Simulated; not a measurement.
**A geometry optimisation of CH6B2Zn with PBE-D3(BJ)/def2-SVP**

The starting geometry of this gas-phase singlet was optimised with GFN2-xTB.

| atom | x (Å) | y (Å) | z (Å) |
| --- | --- | --- | --- |
| C | -2.2080 | 0.4499 | 1.7010 |
| B | -0.2815 | 0.4038 | -0.3777 |
| B | -1.1900 | -0.3758 | 0.7545 |
| Zn | -2.6310 | -1.6047 | -0.3172 |
| H | 0.4881 | 1.2390 | -0.0744 |
| H | -0.2958 | 0.1716 | -1.5366 |
| H | -0.6840 | -1.3095 | 1.3016 |
| H | -2.8559 | -0.1817 | 2.3137 |
| H | -2.8412 | 1.1536 | 1.1585 |
| H | -1.6215 | 1.0491 | 2.3979 |

Where would you expect an optimisation with PBE-D3(BJ)/def2-SVP to take it?

A new bond forms, giving a structure given below by its coordinates. Contacts that close: B2–Zn4 (3.09 → 2.13 Å).

The energy falls by 0.54 eV over 25 steps:

```
step  E − E(last) (eV)
   1             0.537
   4             0.357
   6             0.343
   9             0.340
  12             0.338
  14             0.291
  17             0.064
  20             0.001
  22             0.000
  25             0.000
```

Final geometry (Å):

```xyz
10

C    -2.1487    0.4895    1.9108
B    -0.4738    0.2555   -0.4582
B    -1.2304   -0.3607    0.9497
Zn   -2.0423   -1.0200   -1.1140
H    -0.7026    1.3793   -0.8912
H     0.4035   -0.3903   -1.0355
H    -0.9416   -1.5007    1.3278
H    -2.9575   -0.0797    2.4156
H    -2.5625    1.4217    1.4771
H    -1.4651    0.8006    2.7392
```

Frequencies at the end are all real (lowest 102 cm⁻¹). Run with an electronic-structure code, 38 s on 2 threads of Arm Neoverse V1 (shared host).
